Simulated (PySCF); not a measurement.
Geometry:
| atom | x (Å) | y (Å) | z (Å) |
| --- | --- | --- | --- |
| C1 | -2.898 | 3.152 | 1.176 |
| C2 | -2.603 | 2.351 | 0.145 |
| C3 | -2.827 | 0.877 | 0.102 |
| Si4 | -1.222 | 0.011 | 0.567 |
| O5 | -0.707 | 0.623 | 2.021 |
| C6 | -1.212 | -1.868 | 0.636 |
| C7 | 0.181 | -2.329 | 0.150 |
| Si8 | 0.762 | -1.075 | -1.144 |
| C9 | 2.560 | -0.778 | -1.097 |
| C10 | 3.768 | -0.616 | -1.070 |
| C11 | 5.204 | -0.412 | -1.036 |
| O12 | -0.107 | 0.278 | -0.660 |
| H13 | -3.410 | 2.773 | 2.067 |
| H14 | -2.660 | 4.219 | 1.153 |
| H15 | -2.090 | 2.782 | -0.724 |
| H16 | -3.602 | 0.568 | 0.824 |
| H17 | -3.136 | 0.542 | -0.901 |
| H18 | -0.839 | 1.575 | 2.106 |
| H19 | -1.458 | -2.258 | 1.636 |
| H20 | -1.997 | -2.235 | -0.048 |
| H21 | 0.182 | -3.368 | -0.215 |
| H22 | 0.906 | -2.286 | 0.981 |
| H23 | 0.377 | -1.432 | -2.541 |
| H24 | 5.687 | -1.117 | -0.342 |
| H25 | 5.648 | -0.558 | -2.033 |
| H26 | 5.446 | 0.609 | -0.702 |

Geometry: PBE0-D3(BJ)/def2-SVP; GIAO absolute shieldings from PySCF 2.14.0 with density-fitted response routines, gas phase, non-relativistic, averaged over equivalent atoms.

At KT3/pcSseg-1 (288 basis functions):
```tsv
atoms	σ (ppm)
C2	50.2
C1	73.9
C10	81.9
C9	106.5
C3	154.8
C7	169.4
C6	172.6
C11	175.0
Si4	368.4
Si8	389.8
O12	229.9
O5	268.4
H15	25.28
H14	26.29
H13	26.35
H23	26.50
H18	28.39
H24/H25/H26	29.26
H17	29.63
H16	29.79
H19	30.24
H22	30.31
H21	30.32
H20	31.04
```

**Question.** Estimate the result of repeating the calculation with PBE0/pcSseg-1.

**Answer.** 
```tsv
atoms	σ at PBE0/pcSseg-1	change
C2	39.5	-10.7
C1	64.3	-9.6
C10	72.1	-9.8
C9	98.7	-7.8
C3	157.3	+2.5
C7	173.8	+4.4
C6	176.6	+4.0
C11	178.7	+3.7
Si4	349.7	-18.7
Si8	371.2	-18.6
O12	235.8	+5.9
O5	273.8	+5.4
H15	24.97	-0.31
H14	25.99	-0.30
H13	26.04	-0.31
H23	26.42	-0.08
H18	28.28	-0.11
H24/H25/H26	29.31	+0.05
H17	29.66	+0.03
H16	29.75	-0.04
H19	30.27	+0.03
H22	30.27	-0.04
H21	30.36	+0.04
H20	31.03	-0.01
```

The largest change is at Si8 (silicon bonded to 2 C, O, H, in a 5-membered ring). Cost: 288 basis functions. The order of the carbon signals is the same at both levels.

Wall-clock times with 26 atoms in the input: PBE0/pcSseg-1 NMR shielding, 2 min; KT3/pcSseg-1 NMR shielding, 2.1 min. They ran on 2 threads of Intel Xeon Platinum 8175M. Each time covers all that its run computed. The hosts were shared with other jobs, which can slow a run.
